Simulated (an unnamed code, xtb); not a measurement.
PBE against B3LYP (VWN5) for [GeH5O4]+ (SMILES [OH][Ge]([OH])([OH])[OH2+]), multiplicity 1. Each level is taken at its own relaxed geometries (xtb for GFN2-xTB; the unnamed code for the rest; where no basis is named, def2-TZVP; DFT functionals carry a dispersion term only where D3 is named).

The structure compared is the lowest at B3LYP (VWN5) among those that both levels reach and that pass the checks made (modes over 15 cm⁻¹, clear bonding, no singlet with degenerate open orbitals and, where defined, T1 under 0.022 for singlets or 0.03 for open shells and <S²> within 0.1 of the pure value). Its geometry at PBE:

```xyz
10

O      0.3194    -0.2668     1.8732
Ge     0.3792    -0.0957     0.1442
O      0.3954    -1.5028    -0.8908
O      1.1448     1.3710    -0.4009
O     -1.5276     0.3025    -0.3141
H      0.1610    -1.1778     2.1901
H      1.1700    -1.5643    -1.4831
H      1.6582     1.8298     0.2935
H     -1.8477     1.2279    -0.2765
H     -1.8527    -0.1239    -1.1353
```
Charge +1, spin multiplicity 1.

```csv
quantity,GFN2-xTB,PBE,B3LYP (VWN5)
shortest O–Ge bond (Å),1.666,1.738,___
longest O–Ge bond (Å),2.131,2.001,___
mean O–H bond (Å),0.964,0.979,___
highest mode (cm⁻¹),3535,3680,___
harmonic zero-point energy (kcal/mol),37.63,40.51,___
```

Task: Estimate the withheld B3LYP (VWN5) values from the levels shown.

Result: 
- shortest O–Ge bond (Å), B3LYP (VWN5): 1.725
- longest O–Ge bond (Å), B3LYP (VWN5): 1.976
- mean O–H bond (Å), B3LYP (VWN5): 0.970
- highest mode (cm⁻¹), B3LYP (VWN5): 3782
- harmonic zero-point energy (kcal/mol), B3LYP (VWN5): 41.45

PBE − B3LYP (VWN5): shortest O–Ge bond (Å) +0.014; longest O–Ge bond (Å) +0.025; mean O–H bond (Å) +0.009; highest mode (cm⁻¹) -101; harmonic zero-point energy (kcal/mol) -0.94.

The ab initio and DFT runs are restricted. Only some starts were tried; other isomers or loose complexes may lie lower. Modes are matched by rank, not by symmetry. 

B3LYP (VWN5) is itself an approximate functional, so these are differences between two approximations. Differences are taken before rounding.
Bonds are judged by distance (1.2 times the sum of covalent radii, 1.32 for bridging hydrogen, 1.5 where pieces are held stiffly; atoms across a flat four-ring of two O, N, S or halogen bridges, and doubly bridged s-block atoms, are not joined).
